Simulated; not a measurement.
Geometry optimisation, RKS r2SCAN-D4/def2-mTZVP.

Input:

```yaml
crystal:
  periodic: [false, false, false]
  atoms:
    - { symbol: B, position_ang: [-0.6036, 0.8723, -1.4498] }
    - { symbol: "N", position_ang: [0.7029, 0.4807, -0.9277] }
    - { symbol: Si, position_ang: [0.4539, -0.0675, 0.751] }
    - { symbol: "N", position_ang: [-0.4692, -1.5219, 0.7946] }
    - { symbol: F, position_ang: [-0.2301, 1.1439, 1.6651] }
    - { symbol: H, position_ang: [-0.8365, 2.0562, -1.7821] }
    - { symbol: H, position_ang: [-1.4847, 0.123, -1.6147] }
    - { symbol: H, position_ang: [1.3495, 1.352, -0.8961] }
    - { symbol: H, position_ang: [1.805, -0.3742, 1.3823] }
    - { symbol: H, position_ang: [-1.43452, -1.32441, 1.23147] }
    - { symbol: H, position_ang: [-0.62712, -1.91261, -0.11317] }
basis:
  gaussian: { orbitals: def2-mTZVP }
hamiltonian:
  xc: r2scan
  dispersion: d4
relax:
  f_tol: 0.015
  max_steps: 40
```

Command:

```bash
$ dft run input.yaml --threads 2 --pin off --max-ram 3072MiB --backend cpu --events-out ev --progress --plain --runs-dir out
```

Question: Where does it end, and by what steps?

Answer: The run ended unconverged. The force dipped under the threshold on the way, but the program's further checks kept it going. After 39 steps the energy has fallen by 0.980 eV; H6 moved furthest, 0.99 Å.

```csv
step,energy less start (eV),largest force component (eV/Å),accepted
0,0.0000,2.291,yes
2,-0.7033,0.898,yes
4,-0.9170,0.480,yes
6,-0.8726,0.803,no
8,-0.9713,0.225,yes
10,-0.9749,0.035,yes
12,-0.9752,0.018,yes
14,-0.9758,0.051,yes
16,-0.9762,0.089,yes
18,-0.9765,0.134,yes
20,-0.9770,0.043,yes
22,-0.9773,0.084,yes
24,-0.9776,0.012,yes
26,-0.9769,0.151,no
28,-0.9777,0.006,yes
30,-0.9778,0.025,yes
32,-0.9780,0.042,yes
34,-0.9728,0.264,no
36,-0.9783,0.012,yes
38,-0.9788,0.137,yes
39,-0.9798,0.100,yes
```

```xyz
11
Properties=species:S:1:pos:R:3
B -0.534 0.910 -1.649
N 0.418 0.894 -0.615
Si 0.413 -0.042 0.855
N -0.580 -1.404 0.637
F -0.077 0.912 2.065
H -0.391 1.653 -2.574
H -1.488 0.181 -1.586
H 1.195 1.546 -0.711
H 1.790 -0.409 1.240
H -0.780 -2.026 1.408
H -1.341 -1.388 -0.028
```

Run time: 2.7 min on 2 threads of Arm Neoverse V1, with other jobs on the host, peak memory 0.17 GiB.
